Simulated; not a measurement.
Basis sets compared for Rh(CCH)(CO)4 (C₆HO₄Rh). Charge 0, multiplicity 1. Geometry r2SCAN-D4/def2-SVP. The program on 4 threads of Arm Neoverse N1 on a shared host; times are rough, and most runs start from earlier orbitals.

```
atom    x (Å)    y (Å)    z (Å)
 Rh1   0.2364   0.4830  -0.0014
  C2  -0.6497  -1.3277   0.0028
  C3  -1.1865  -2.4247   0.0054
  H4  -1.6589  -3.3902   0.0077
  C5   1.0843   2.2151  -0.0056
  O6   1.5868   3.2417  -0.0083
  C7  -0.7631   0.7475   1.6573
  O8  -1.3842   0.8093   2.6147
  C9  -0.6900   0.7044  -1.7080
 O10  -1.2693   0.7416  -2.6926
 C11   1.8916  -0.5552   0.0491
 O12   2.8026  -1.2447   0.0789
```

In the def2 sets Rh takes a core potential, while STO-3G treats all electrons; there is no spin–orbit coupling.

STO-3G and 6-31G are all-electron sets without relativity, so their totals don't compare with the def2 sets.

Binding counts from free atoms (Rh quartet, C triplet, H doublet, O triplet) in the same basis, without a counterpoise term.

```csv
level,functions,energy (Eh),HOMO (eV),LUMO (eV),binding per atom (eV),wall time
HF/STO-3G,78,-5160.0638,-5.83,6.40,–,1.4 s
HF/def2-TZVP,356,-637.1498,-9.67,1.83,3.38,14 s
PBE-D4/def2-SVP,176,-639.7686,-5.93,-2.38,5.97,3.8 s
PBE-D4/def2-TZVP (with forces),356,-640.4133,-6.10,-2.54,5.89,12 s
r2SCAN-D4/def2-TZVP,356,-640.7230,-6.32,-2.40,5.59,18 s
PBE0-D4/def2-SVP,176,-639.6821,-7.12,-1.32,5.60,6.5 s
PBE0-D4/def2-TZVP,356,-640.3266,-7.22,-1.43,5.53,19 s
```

Problem. Estimate the rows for PBE-D4/def2-TZVPD, r2SCAN-D4/def2-TZVPD, PBE0-D4/def2-TZVPD.

Solution. 
```
               level  functions  energy (Eh)  HOMO (eV)  LUMO (eV)  binding per atom (eV)  wall time
   PBE-D4/def2-TZVPD        431    -640.4152      -6.13      -2.58                   5.88       17 s
r2SCAN-D4/def2-TZVPD        431    -640.7243      -6.34      -2.42                   5.59       33 s
  PBE0-D4/def2-TZVPD        431    -640.3281      -7.24      -1.46                   5.53       29 s
```
